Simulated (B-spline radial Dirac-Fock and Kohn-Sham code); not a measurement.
# Pa⁵⁺: M5-N67N67 lines in intermediate coupling

System: Pa⁵⁺, configuration [Xe] 4f14 5d10 6s2 6p6, inside a Watson sphere of charge -5 and radius 1.8 Å (a model of the Madelung potential; inside it an electron's potential energy is raised by 40.0 eV).

The computed values come from a radial B-spline solver: relaxed Dirac-Fock hole states (ΔSCF) with Breit and QED corrections and a finite nucleus. The two-hole levels come from diagonalising the Coulomb interaction among the jj configurations; intensities are independent-particle Coulomb rates. Kinetic energies are from the vacuum level. The model has no electron correlation.

| kinetic energy (eV) | J | leading jj holes (weight) | leading LS term (weight) | intensity (%) |
| --- | --- | --- | --- | --- |
| 2626.3 | 0 | N6N6 (0.91) | ¹S0 (0.72) | 0.3 |
| 2638.1 | 2 | N6N6 (0.91) | ¹D2 (0.48) | 1.0 |
| 2643.2 | 4 | N6N6 (0.99) | ³H4 (0.65) | 0.6 |
| 2644.0 | 1 | N6N7 (1.00) | ³P1 (1.00) | 0.3 |
| 2645.5 | 6 | N6N7 (0.97) | ¹I6 (0.96) | 43.4 |
| 2647.2 | 2 | N6N7 (0.85) | ³P2 (0.57) | 1.3 |
| 2648.8 | 0 | N7N7 (0.91) | ³P0 (0.72) | 0.4 |
| 2652.0 | 3 | N6N7 (1.00) | ³F3 (1.00) | 2.7 |
| 2652.4 | 4 | N6N7 (0.99) | ³F4 (0.35) | 6.6 |
| 2654.1 | 5 | N6N7 (1.00) | ³H5 (1.00) | 9.2 |
| 2657.0 | 2 | N7N7 (0.94) | ¹D2 (0.51) | 3.6 |
| 2662.0 | 4 | N7N7 (1.00) | ³F4 (0.60) | 9.2 |
| 2663.5 | 6 | N7N7 (0.97) | ³H6 (0.96) | 21.1 |

The strongest line, by its leading LS label ¹I6, lies at 2645.5 eV. The mean weight of the leading component is 0.96 in jj and 0.73 in LS coupling, so jj labels describe these levels better.
